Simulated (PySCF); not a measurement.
PySCF 2.14 output of an unrestricted r2SCAN0 calculation on a single atom or ion in aug-cc-pVTZ-X2C, with the spin-free X2C one-electron Hamiltonian (Gaussian nucleus):

```
SCF conv_tol = 1e-09
number electrons alpha = 44  beta = 43
    M. Bursch, H. Neugebauer, S. Ehlert, and S. Grimme.,  J. Chem. Phys. 156, 134105 (2022)
cycle= 1 E= -24977.9287825869  delta_E= -0.00314  |g|= 0.0109  |ddm|= 0.545
cycle= 2 E= -24977.9288825966  delta_E= -0.0001  |g|= 0.00335  |ddm|= 0.0833
cycle= 3 E= -24977.9288910422  delta_E= -8.45e-06  |g|= 0.000774  |ddm|= 0.0283
cycle= 4 E= -24977.9288919145  delta_E= -8.72e-07  |g|= 6.11e-05  |ddm|= 0.00892
cycle= 5 E= -24977.9288919212  delta_E= -6.72e-09  |g|= 6.23e-06  |ddm|= 0.000919
cycle= 6 E= -24977.9288919212  delta_E= -3.27e-11  |g|= 6.22e-07  |ddm|= 7.24e-05
converged SCF energy = -24977.9288919212  <S^2> = 0.75235341  2S+1 = 2.002352
```

The run itself started from symmetry-adapted Hartree-Fock orbitals and held the occupation by maximum overlap, on a logarithmic radial grid, so the iterations belong to that start.

Q: Which element, charge and spin multiplicity is this?

A: Ra⁺ (radium, charge +1), multiplicity 2; the state was [Rn] 6d1, 2D determinant (an excited configuration).

Spin-orbit coupling, absent here, splits the open shell strongly.
